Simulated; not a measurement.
Reactions of C₃H₈AlF (`CC[CH](F)[AlH2]`).

Calculated with an electronic-structure code (gas phase, PBE0-D4/def2-TZVP geometries, no zero-point term in ΔE). CCSD(T)/CBS is the MP2 limit (def2-TZVPP, def2-QZVPP) plus CCSD(T) − MP2 in def2-TZVPP, frozen cores. This one scheme is used for every species, atoms too. Double bonds are as drawn, so ΔE can hold a change between cis and trans. Functionals use def2-TZVPP. No spin–orbit coupling; open shells (•) take unrestricted orbitals. Spin–orbit coupling would lower the free atoms: a little for Al, C, F. Each species was taken in one conformer, which may not be the lowest. Close contacts that the SMILES don't draw, and that count in the energies: H···Al 2.01 Å in `[AlH2][S][AlH][SiH3]`.

```json
{"reaction": "`CC[CH](F)[AlH2]` → Al• + 3 C• + F• + 8 H•", "B2PLYP (kJ/mol)": "4585"}
{"reaction": "`CC[CH](F)[AlH2]` + `C[NH][AlH2]` → `C[N]([AlH2])[AlH2]` + `CCCF`", "B2PLYP (kJ/mol)": "-119"}
{"reaction": "`CC[CH](F)[AlH2]` → `C[CH2][AlH2]` + `[CH]F`", "B2PLYP (kJ/mol)": "357"}
{"reaction": "`CC[CH](F)[AlH2]` + H₂ → `CCCF` + `[AlH3]`", "B2PLYP (kJ/mol)": "-55"}
{"reaction": "`CC[CH](F)[AlH2]` + `BN` → `B[NH][AlH2]` + `CCCF`", "B2PLYP (kJ/mol)": "-118"}
{"reaction": "`CC[CH](F)[AlH2]` + `[SiH3][AlH][SH]` → `[AlH2][S][AlH][SiH3]` + `CCCF`", "B2PLYP (kJ/mol)": "-155"}
{"reaction": "`CC[CH](F)[AlH2]` + `C=N` → `C=NCC` + `F[CH2][AlH2]`", "B2PLYP (kJ/mol)": "11"}
{"reaction": "`CC[CH](F)[AlH2]` + `O/C=C/[SiH3]` → `O/C=[C](\\[AlH2])[SiH3]` + `CCCF`", "B2PLYP (kJ/mol)": "-63"}
{"reaction": "`CC[CH](F)[AlH2]` + `C[NH][Al]([OH])[OH]` → `C[N](C)[Al]([OH])[OH]` + `C[CH](F)[AlH2]`", "B2PLYP (kJ/mol)": "29"}
```

Task: Give the CCSD(T)/CBS values in the same order. (An estimate is asked.)

Result: Computed: 4636, -120, 359, -49, -116, -165, 17, -64, 32 kJ/mol.

Largest T1 diagnostic: 0.018, for Al•.

Wall-clock times of runs on species here (2 to 14 atoms): PBE0-D4/def2-TZVPP single point (20 runs), 0.05 to 8.5 s each; PBE0-D4/def2-TZVP relaxation (20 runs), 0.15 s to 2.3 min each; MP2/def2-QZVPP single point (15 runs), 8 to 48 s each; PBE0-D4/def2-TZVP vibrational analysis (17 runs), 0.15 s to 4.4 min each. They ran on 2 to 4 threads of various AMD EPYC, Arm Neoverse and Intel Xeon processors (where recorded). Some hosts were shared, and the program was a development build.
